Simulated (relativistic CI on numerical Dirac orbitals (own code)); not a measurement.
# Mc LXVIII: sensitivity of the levels to the model

Base calculation: Dirac-Coulomb-Breit CI, KLI orbitals optimised for each configuration, QED by a radiative potential, unscaled Slater integrals.

CI space (outside the closed core [Ar] 3d10): 4s2.4p6.4d10.4f2, 4s2.4p6.4d9.4f3, 4s2.4p6.4d10.4f.5s, 4s2.4p5.4d10.4f3, 4s2.4p6.4d10.5s2, 4s2.4p6.4d10.4f.5p, 4s2.4p6.4d9.4f2.5s, 4s.4p6.4d10.4f3, 4s2.4p6.4d10.5s.5p, 4s2.4p6.4d10.4f.5d, 4s2.4p6.4d9.4f2.5p, 4s2.4p6.4d10.4f.5f, 4s2.4p6.4d10.4f.5g, 4s2.4p6.4d10.5p.5d, 4s2.4p5.4d10.4f2.5s, 4s2.4p6.4d10.4f.6s, 4s2.4p6.4d10.4f.6p, 4s2.4p6.4d10.4f.6d, 4s2.4p6.4d10.4f.6g, 4s.4p6.4d10.4f.5s2, 4s2.4p6.4d10.4f.7s, 4s2.4p6.4d10.5s.5d, 4s2.4p6.4d9.5s2.5d, 4s2.4p6.4d10.5p2, 4s2.4p6.4d9.5s.5p2, 4s2.4p6.4d10.5d2, 4s2.4p6.4d9.5s.5d2. Double excitations out of closed p, d and f shells are left out; levels of such configurations are missing from the list, as are those of other unlisted configurations, and high levels can miss mixing partners.

Variants: (1) P86 correlation estimate; (2) Breit term removed; (3) one mean potential for all configurations. Shifts of the energy above 4s2.4p6.4d10.4f2 3H_4, in eV, for the lowest level and the first level of each name with at least 55 % of one term (blank where a level changes its place among those of its configuration and J or its character, or is not in the variant):

```
                Level     Base    Δ(1)    Δ(2)    Δ(3)
4s2.4p6.4d10.4f2 3H_4    0.000   0.000   0.000   0.000
4s2.4p6.4d10.4f2 3F_2    7.138   0.000  -0.479   0.000
4s2.4p6.4d10.4f2 3P_0   25.714   0.000  -1.062  +0.001
4s2.4p6.4d10.4f2 3H_5   51.895   0.000  +1.512  -0.031
4s2.4p6.4d10.4f2 3F_3   55.979   0.000  +1.014  -0.031
4s2.4p6.4d10.4f2 1I_6   64.229   0.000  +2.105  -0.032
4s2.4p6.4d10.4f2 3P_1   69.988   0.000  +0.356  -0.030
4s2.4p6.4d10.4f2 3H_6  107.721   0.000  +3.087  -0.062
4s2.4p6.4d10.4f2 3F_4  109.060   0.000  +2.616  -0.062
4s2.4p6.4d10.4f2 1S_0  137.345   0.000  +1.405  -0.061
4s2.4p6.4d9.4f3 5G°_2  412.061  +0.240  +1.007  -0.172
```

At this charge energies of transitions that change n are usually good to better than 1 %, and those within a shell (Δn = 0) to a few per cent.

Ionisation energy from the two ground configurations alone: base 4636.08 eV; P86 correlation estimate 4640.72 eV; Breit term removed 4638.53 eV.

LS names give the leading component of a level, which can be under half, so a name can repeat, a term be missing and a line seem to break the LS rules.

Cost: 4 timed runs behind this took 2.5 to 4 s of wall time each, on one thread of Intel Xeon Platinum 8375C (Ice Lake). The hosts were shared with other jobs.
